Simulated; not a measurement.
Reactions of H$_{4}$OS$_{2}$Si, SMILES `O[SiH2]SS`.

Computed with an electronic-structure code on PBE0-D4/def2-TZVP structures; ΔE is electronic, products minus reactants. CBS: MP2 limit from def2 TZ/QZ plus the TZ coupled-cluster correction, frozen cores. This one scheme is used for every species, atoms too. DFT in def2-TZVPP. B3LYP here is the variant with VWN-RPA as its local correlation; programs differ in this. No spin–orbit coupling; open shells (•) take unrestricted orbitals. Spin–orbit coupling would lower the free atoms: a little for O, S, Si. Each species was taken in one conformer, which may not be the lowest.

```tsv
reaction	ωB97M-V (kJ/mol)	B3LYP-D4 (kJ/mol)	PBE0-D4 (kJ/mol)	CCSD(T)/CBS(def2) (kJ/mol)
`O[SiH2]SS` + `C=C(O)OC=S` → `O[SiH2]OC=S` + `C=C(O)SS`	-61	-64	-56	-67
`O[SiH2]SS` + H₂ → `[SiH3]SS` + H₂O	81	81	74	78
`O[SiH2]SS` + `C=C[SiH2]Cl` → `SS[SiH2]Cl` + `C=C[SiH2]O`	9	8	9	9
`O[SiH2]SS` + `OC(F)O[SiH2]F` → `O[SiH2]OC(O)F` + `F[SiH2]SS`	0	4	2	2
`O[SiH2]SS` + HCl → `SS[SiH2]Cl` + H₂O	0	0	-6	-3
`O[SiH2]SS` → `O[SiH]` + `SS`	247	247	265	255
`O[SiH2]SS` + CH₄ → `C[SiH2]SS` + H₂O	100	102	93	97
`O[SiH2]SS` + `[SiH3]S` → `O[SiH2][SiH3]` + `SSS`	159	143	143	156
`O[SiH2]SS` → `O[SiH](S)S`	-106	-101	-106	-107
`O[SiH2]SS` → 4 H• + O• + 2 S• + Si•	2561	2523	2518	2551
```

Largest T1 diagnostic: 0.016, for `O[SiH]`.

Wall-clock times of runs on species here (2 to 11 atoms): PBE0-D4/def2-TZVPP single point (22 runs), 0.05 to 6 s each; PBE0-D4/def2-TZVP vibrational analysis (18 runs), 0.15 s to 4 min each. They ran on 2 to 4 threads of various AMD EPYC, Arm Neoverse and Intel Xeon processors (where recorded). Some hosts were shared, so the times are rough. The program was a development build.
